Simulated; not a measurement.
Problem. These are the eigenvalues of the occupied orbitals of an atom or ion with whole-number occupations (hartree). Calculated with a radial shooting solver on a logarithmic mesh with Libxc functionals: scalar-relativistic Kohn-Sham, r2SCAN, spin-polarised, spherical densities, finite nucleus; meta-GGA in the generalised Kohn-Sham scheme; Fermi nuclear charge, rms radius of each element as measured or else 0.836 A^(1/3) + 0.57 fm.

orbital  eigenvalue
1s up     -3729.258
1s down   -3729.254
2s up     -685.0004
2s down   -684.9786
2p up     -579.4384
2p down   -579.4188
3s up     -170.8349
3s down   -170.8295
3p up     -140.9664
3p down   -140.9590
3d up     -112.7022
3d down   -112.6868
4s up     -42.99301
4s down   -42.97343
4p up     -33.17392
4p down   -33.15718
4d up     -22.46983
4d down   -22.44926
4f up     -10.87048
4f down   -10.84575
5s up     -10.04440
5s down    -9.94519
5p up      -7.11292
5p down    -7.00432
5d up      -3.80497
5d down    -3.69267
6s up      -2.40361
6s down    -2.27786
6p up      -1.66199
6p down    -1.52292
6d up      -0.87215

Which element is it, and in what charge state? The configuration may be excited. Open shells, if any, are filled with parallel spins first.

Solution. Z = 87, francium, charge +3: Fr3+ in [Xe] 4f14 5d8 6s2 6p4 6d2. The list shows which subshells hold electrons but not how many an open one holds; the 1s level, -3729.3 hartree, gives Z - s = 86.4 by -(Z - s)^2/2, which with screening and relativity narrows Z to a few neighbours, and the depths of the outer levels then fix element, charge and occupations together.

Time and hardware: the run behind this took 0.41 s on one thread of Arm Neoverse N1. The host was shared, so the time is rough.
